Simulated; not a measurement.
Reactions of `[OH][Al]([GaH2])[CH2]F`.

Calculated with an electronic-structure code (gas phase, PBE0-D4/def2-TZVP geometries, no zero-point term in ΔE). CCSD(T)/CBS is the MP2 limit (def2-TZVPP, def2-QZVPP) plus CCSD(T) − MP2 in def2-TZVPP, frozen cores. This one scheme is used for every species, atoms too. For atomizations the MP2-based limit and the directly extrapolated one differ by several kJ/mol either way, and by 10 to 25 for some Ge, Se and Sn compounds, so smaller differences from it don't rank the levels. Functionals use def2-TZVPP. No spin–orbit coupling; open shells (•) take unrestricted orbitals. Spin–orbit coupling would lower the free atoms: a little for Al, C, F, O; clearly for Ga. Bonds to Ga are less sure, by a few kJ/mol each and by 10 to 20 or more in all where they break to atoms, as the def2 sets lack core-valence functions. Scalar relativity is left out up to krypton. Each species was taken in one conformer, which may not be the lowest. Close contacts that the SMILES don't draw, and that count in the energies: Ga···S 2.53 Å in `S[PH][GaH2]`.

```tsv
reaction	r2SCAN-D4 (eV)	MP2/CBS(def2) (eV)	PBE0-D4 (eV)	CCSD(T)/CBS(def2) (eV)
`[OH][Al]([GaH2])[CH2]F` + `BN` → `B[NH][GaH2]` + `[OH][AlH][CH2]F`	-0.14	-0.29	-0.05	-0.20
`[OH][Al]([GaH2])[CH2]F` + `CNC[SiH3]` → `[SiH3]C[NH][GaH2]` + `[CH3][Al]([OH])[CH2]F`	-1.12	-1.23	-0.97	-1.11
`[OH][Al]([GaH2])[CH2]F` → Al• + C• + F• + Ga• + 5 H• + O•	33.12	33.75	32.69	33.13
`[OH][Al]([GaH2])[CH2]F` + `C#CC` → `F[CH2][AlH][GaH2]` + `C#CCO`	2.51	2.65	2.42	2.54
`[OH][Al]([GaH2])[CH2]F` + CH₄ → `[CH3][Al]([OH])[CH2]F` + `[GaH3]`	0.31	0.29	0.38	0.34
`[OH][Al]([GaH2])[CH2]F` + ethanol → `CC[O][GaH2]` + `[OH][AlH][CH2]F`	-0.42	-0.49	-0.27	-0.40
`[OH][Al]([GaH2])[CH2]F` + `[CH3][Al]([SH])[Cl]` → `[CH3][Al]([Cl])[GaH2]` + `[OH][Al]([SH])[CH2]F`	0.08	0.10	0.08	0.09
`[OH][Al]([GaH2])[CH2]F` + `PS` → `S[PH][GaH2]` + `[OH][AlH][CH2]F`	-0.45	-0.52	-0.38	-0.42
`[OH][Al]([GaH2])[CH2]F` + NH₃ → `N[CH2][Al]([OH])[GaH2]` + H–F	0.00	-0.16	-0.07	-0.08
`[OH][Al]([GaH2])[CH2]F` + CH₃NH₂ → `N[CH2][Al]([OH])[GaH2]` + fluoromethane	0.04	0.04	0.04	0.06
```

Largest T1 diagnostic: 0.018, for Al•.

Wall-clock times of runs on species here (2 to 13 atoms): PBE0-D4/def2-TZVPP single point (24 runs), 0.15 to 5.5 s each on 2 to 4 threads; CCSD(T)/def2-QZVPP single point (9 runs), 0.75 to 47 s each on 2 threads, plus one NVIDIA H100 GPU for 2 of the runs; PBE0-D4/def2-TZVP relaxation (24 runs), 0.76 s to 2 min each on 2 to 4 threads, plus one NVIDIA H100 GPU for one of the runs; PBE0-D4/def2-TZVP vibrational analysis (23 runs), 1.2 s to 3.3 min each on 2 to 4 threads, plus one NVIDIA H100 GPU for one of the runs. They ran on various AMD EPYC, Arm Neoverse and Intel Xeon processors (where recorded). Some hosts and some GPUs were shared, so the times are rough. The program was a development build.
